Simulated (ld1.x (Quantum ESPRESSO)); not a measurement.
## Pseudopotential generation for Pb: ultrasoft, BLYP, scalar-relativistic.

ld1.x (Quantum ESPRESSO) 7.5 was run on this input:

```
&input
   title='Pb', zed=82., rel=1, dft='BLYP', iswitch=3,
   config='[Xe] 4f14 5d10 6s2 6p2 6d-2',
   nld=3, rlderiv=3.00, eminld=-3.0, emaxld=5.0, deld=0.02
 /
 &inputp
   pseudotype=3, tm=.true., lloc=-2, rcloc=2.10,
   nlcc=.true., new_core_ps=.true.,
   file_pseudopw='Pb.UPF', file_wfcaegen='ae.wfc', file_wfcncgen='nc.wfc', file_beta='beta', file_chi='chi', file_wfcusgen='us.wfc'
 /
6
6S  1  0   2.00   0.00  1.15  1.50  0.0
6S  1  0   0.00   2.45  1.15  1.50  0.0
6P  2  1   2.00   0.00  2.60  2.75  0.0
6P  2  1   0.00   4.60  2.60  2.75  0.0
6D  3  2  -2.00  -0.10  2.00  2.60  0.0
6D  3  2  -2.00   1.15  2.00  2.60  0.0
 &test
   configts(1)='6s2 6p2'
 /
```

Command:

```bash
ld1.x < Pb.in > Pb.out
```

Resulting log (shortened: banner, matrices, multipoles, cross overlaps and the repeated all-electron block are left out):

```
[... start of the log left out ...]
     Warning: convergence not achieved
     Computing logarithmic derivative in   3.00282
     Computing the partial wave expansion
     R is outside the sphere for l=    0 j= 0.00
     R is outside the sphere for l=    0 j= 0.00
     R is outside the sphere for l=    1 j= 0.00
     R is outside the sphere for l=    1 j= 0.00
     R is outside the sphere for l=    2 j= 0.00
     R is outside the sphere for l=    2 j= 0.00

     ---------------------- Testing the pseudopotential ----------------------

     Pb
     scalar relativistic calculation

     atomic number is 82.00   valence charge is  4.00
     dft =BLYP   lsd =0 sic =0 latt =0  beta=0.20 tr2=1.0E-14
     mesh =1281 r(mesh) =  98.81810 xmin = -7.00 dx = 0.01250

     n l     nl             e AE (Ry)        e PS (Ry)    De AE-PS (Ry)
     1 0     6S   1( 2.00)       -0.87856       -0.00000       -0.87856  !
     2 1     6P   1( 2.00)       -0.25173       -0.00000       -0.25173  !

     eps = 5.9E-04  iter =201

     Etot =  -41765.964128 Ry,  -20882.982064 Ha, -568254.890912 eV
     Etotps =   -26.291790 Ry,     -13.145895 Ha,    -357.718021 eV

     Ekin =      35.343240 Ry,      17.671620 Ha,     480.869278 eV
     Encl =      -7.737215 Ry,      -3.868607 Ha,    -105.270170 eV
     Ehrt =       5.499900 Ry,       2.749950 Ha,      74.829945 eV
     Ecxc =     -24.798736 Ry,     -12.399368 Ha,    -337.403989 eV
     (Ecc =     -21.156395 Ry,     -10.578198 Ha,    -287.847420 eV)
     Epseu=     -34.598979 Ry,     -17.299489 Ha,    -470.743085 eV

     ---------------------- End of pseudopotential test ----------------------
```

The run took about 3 s on one core of a shared server CPU.
